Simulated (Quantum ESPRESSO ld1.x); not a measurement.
Bk+, 96 electrons, occupied as [Rn] 5f9 7s1 (the NIST ground configuration). Method: scalar-relativistic Kohn-Sham, RPBE, spin-unpolarised, spherical densities, point nucleus; computed with ld1.x of Quantum ESPRESSO 7.5.

X-ray form factor f0, the Fourier transform of the density (f0(0) = 96):

sin(theta)/lambda (1/angstrom)  f0 (electrons)
0.05                                    94.751
0.1                                     91.502
0.15                                    87.170
0.2                                     82.415
0.25                                    77.628
0.3                                     73.051
0.4                                     64.982
0.5                                     58.388
0.6                                     52.931
0.8                                     44.309
1                                       37.809
1.25                                    31.569
1.5                                     26.550
2                                       19.190

Time and hardware: the run behind this took 0.78 s on one thread (processor not recorded).
